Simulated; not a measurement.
`B[S][ZnH]` + NH₃ → `[NH2][ZnH]` + `BS` at 400 K and 1 bar (ligand exchange at a Zn–S bond).

Isolated molecules relaxed with PBE0-D4/def2-TZVP; ΔE leaves out vibrations. CBS: MP2 limit from def2 TZ/QZ plus the TZ coupled-cluster correction, frozen cores. This one scheme is used for every species. Scalar relativity is left out up to krypton.

| species | CCSD(T)/CBS energy (Eh) | H − E (kJ/mol) | S (J/(mol·K)) |
| --- | --- | --- | --- |
| `B[S][ZnH]` | -2202.78318 | 99.3 | 329.5 |
| NH₃ | -56.50880 | 104.2 | 203.1 |
| `[NH2][ZnH]` | -1834.88092 | 99.5 | 279.2 |
| `BS` | -424.38198 | 95.9 | 260.4 |

H − E and S are ideal-gas, rigid-rotor, harmonic terms from PBE0-D4/def2-TZVP. 1 Eh = 2625.50 kJ/mol, R = 8.31446 J/(mol·K).

**Question.** By hand: ΔE, ΔH, ΔS and ΔG.

**Answer.** ΔE = (-1834.88092) + (-424.38198) − (-2202.78318) − (-56.50880) = 0.02908 Eh = 76.3 kJ/mol. Δ(H − E) = 99.5 + 95.9 − 99.3 − 104.2 = -8.1, so ΔH = 68.2 kJ/mol. ΔS = 279.2 + 260.4 − 329.5 − 203.1 = 7.0 J/(mol·K). ΔG = 68.2 − 400 × (7.0)/1000 = 65.4 kJ/mol.

**Question.** By hand: the equilibrium constant, and the temperature at which ΔG would vanish if ΔH and ΔS stayed fixed.

**Answer.** log₁₀ K = −ΔG/(RT ln 10) = -8.5. ΔG = 0 at ΔH/ΔS = 9743 K, far beyond where these terms or the molecules hold.

The number of gas molecules stays the same, so ΔS is small and ΔH decides. A doubt of 5 kJ/mol in ΔE shifts log₁₀ K by 0.7 here. These are equilibria of isolated gas molecules and say nothing of rates. Largest T1 diagnostic: 0.017 (customary marks: 0.02 for closed shells, 0.045 for open ones).

Wall-clock times of runs on species here (4 to 6 atoms): PBE0-D4/def2-TZVP relaxation (4 runs), 2.4 to 28 s each; PBE0-D4/def2-TZVP vibrational analysis (4 runs), 7.5 to 59 s each. They ran on 2 threads of AMD EPYC 7R13 (where recorded). Some hosts were shared, and the program was a development build.
